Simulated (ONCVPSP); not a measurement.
u(r) = r·R(r): atom against pseudo-atom (No)

Columns: radius, all-electron u(r) and pseudo u(r) of the 6s shell (level -79.26 eV) of nobelium in the configuration [Xe] 4f14 5d10 5f14 6s2 6p6; PBE, scalar-relativistic, ONCV scheme, ONCVPSP 4.0.1.

| r (bohr) | all-electron | pseudo |
| --- | --- | --- |
| 0.123 | -0.1393 | 0.1342 |
| 0.245 | 0.3438 | 0.2683 |
| 0.368 | -0.4268 | 0.4057 |
| 0.490 | -0.5697 | 0.5436 |
| 0.613 | -0.1101 | 0.6786 |
| 0.735 | 0.4447 | 0.7980 |
| 0.858 | 0.8488 | 0.8918 |
| 0.980 | 1.0541 | 0.9503 |
| 1.103 | 1.1058 | 0.9713 |
| 1.225 | 1.0585 | 0.9543 |
| 1.348 | 0.9571 | 0.8998 |
| 1.470 | 0.8343 | 0.8128 |
| 1.593 | 0.7074 | 0.7031 |
| 1.715 | 0.5892 | 0.5889 |
| 1.838 | 0.4828 | 0.4827 |
| 1.960 | 0.3918 | 0.3917 |
| 2.083 | 0.3145 | 0.3144 |
| 2.205 | 0.2511 | 0.2510 |
| 2.328 | 0.1989 | 0.1988 |
| 2.450 | 0.1571 | 0.1570 |
| 2.573 | 0.1233 | 0.1232 |
| 2.695 | 0.0966 | 0.0966 |
| 2.818 | 0.0753 | 0.0753 |
| 2.940 | 0.0587 | 0.0587 |
| 3.063 | 0.0456 | 0.0456 |
| 3.185 | 0.0354 | 0.0353 |

(1) How many radial nodes do the two functions have?

(2) At about which radius was the pseudo-wave matched?

(3) Is the pseudo-wave norm-conserving?

Answers

(1) The all-electron 6s function has n − l − 1 = 5 (the table is too coarse to show those close to the nucleus); the pseudo-wave has 0, since the states of the same l below it are removed with the core.

(2) 1.80 bohr, where the columns begin to agree (steps of 0.12 bohr).

(3) Yes: the ONCV scheme keeps the norm inside the radius equal to the all-electron one, which fixes the energy derivative of the logarithmic derivative at the level.

The ONCVPSP run behind this needed 7.3 s on one thread (processor not recorded).
